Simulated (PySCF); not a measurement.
## Multinuclear NMR of C3H13NO2Si3

Bonds (- single, = double, # triple, : aromatic): C1-C2, C2-O3, O3-C4, C4=O5, C4-Si6, Si6-N7, N7-Si8, N7-Si9. C1 carries H10, H11, H12; C2 carries H13, H14; Si6 carries H15, H16; Si8 carries H17, H18, H19; Si9 carries H20, H21, H22.

Computational details: GFN2-xTB structure, shieldings: GIAO PBE0/pcSseg-1, in PySCF 2.14.0 with density-fitted response routines (a single conformation, relativity neglected, one averaged value for each set of equivalent atoms, no solvent model).

**Question.** Where does 29Si resonate?

**Answer.** 
```csv
atoms,environment,σ (ppm),δ (ppm)
Si8/Si9,"silicon bonded to N, 3 H",400.2,-49.0
Si6,"silicon bonded to C, N, 2 H",404.9,-52.8
```

Shieldings were converted by a linear fit to measured shifts: 29Si (scatter 8.9 ppm rms, 25.8 ppm with the 6 outliers that the fit left out vs TMS, solution or neat liquid). Occasional misses reach two or three times the rms, and more in compound classes unlike the fitted ones.

On a 300 MHz spectrometer 29Si resonates near 59.6 MHz, so 1 ppm is 59.6 Hz.

**Question.** What are the 15N shifts?

**Answer.** 
```csv
atoms,environment,σ (ppm),δ (ppm)
N7,nitrogen bonded to 3 Si,292.2,-417.3
```

Shieldings were converted by a linear fit to measured shifts: 15N (scatter 6.3 ppm rms vs CH3NO2, solution or neat liquid). Occasional misses reach two or three times the rms, and more in compound classes unlike the fitted ones.

On a 600 MHz spectrometer 15N resonates near 60.8 MHz, so 1 ppm is 60.8 Hz.

**Question.** Predict the 17O NMR data.

**Answer.** 
```
atoms            environment  σ (ppm)  δ (ppm)
   O5  ester carbonyl oxygen   -172.3    423.6
   O3    ester alkoxy oxygen     89.9    184.8
```

Shieldings were converted by a linear fit to measured shifts: 17O: δ = 266.70 − 0.911σ (rms 10.7 ppm, 155 shifts, 12.2 ppm with the 3 outliers that the fit left out vs liquid water, solution or neat liquid). Occasional misses reach two or three times the rms, and more in compound classes unlike the fitted ones.

On a 400 MHz spectrometer 17O resonates near 54.2 MHz, so 1 ppm is 54.2 Hz.

The PBE0/pcSseg-1 NMR shielding run behind this (22 atoms in its input) took 92 s (wall time) on one thread of Arm Neoverse N1, with a peak memory of 1 GiB. The host was shared with other jobs.
